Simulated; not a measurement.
# Relaxing a trial structure of C3H8GaNO

The starting geometry of this gas-phase singlet was optimised with GFN2-xTB.

```
atom    x (Å)    y (Å)   z (Å)
   C  -2.2145  -1.5558  1.9113
   C   2.5815   0.5135  1.3429
   C   1.9330   0.0345  2.3917
  Ga  -0.8612  -0.1046  1.5347
   N  -0.9455   1.3695  0.4263
   O   0.6640  -0.4153  2.3824
   H  -2.7463  -1.8216  0.9982
   H  -1.6882  -2.4272  2.3001
   H  -2.9409  -1.2175  2.6502
   H  -0.2746   2.1178  0.5673
   H  -1.8290   1.7731  0.1435
   H   2.0885   0.5871  0.3847
   H   3.6073   0.8246  1.4138
   H   2.4086  -0.0535  3.3668
```

Task: Where would you expect an optimisation with PBE0-D3(BJ)/def2-SVP to take it?

Result: It keeps its bonds.

The energy falls by 0.17 eV over 34 steps:

```json
{"step": "1", "E − E(last) (eV)": "0.170"}
{"step": "5", "E − E(last) (eV)": "0.009"}
{"step": "8", "E − E(last) (eV)": "0.005"}
{"step": "12", "E − E(last) (eV)": "0.004"}
{"step": "16", "E − E(last) (eV)": "0.003"}
{"step": "19", "E − E(last) (eV)": "0.002"}
{"step": "23", "E − E(last) (eV)": "0.001"}
{"step": "27", "E − E(last) (eV)": "0.000"}
{"step": "30", "E − E(last) (eV)": "0.000"}
{"step": "34", "E − E(last) (eV)": "0.000"}
```

Final geometry (Å):

```xyz
14

C    -2.2433   -1.5050    1.8832
C     2.4331    0.5865    1.3456
C     1.8563    0.1366    2.4696
Ga   -0.8281   -0.2073    1.5876
N    -0.7708    1.2086    0.4698
O     0.6623   -0.4421    2.6032
H    -3.1683   -1.2324    1.3564
H    -1.9157   -2.4953    1.5324
H    -2.4544   -1.5843    2.9598
H     0.0067    1.8581    0.4658
H    -1.5695    1.5586   -0.0433
H     1.9447    0.5102    0.3696
H     3.4312    1.0246    1.3894
H     2.3989    0.2079    3.4245
```

The end wasn't checked by frequencies. Run with an electronic-structure code, 2.8 min on 2 threads of Arm Neoverse V2, with other jobs on the host.
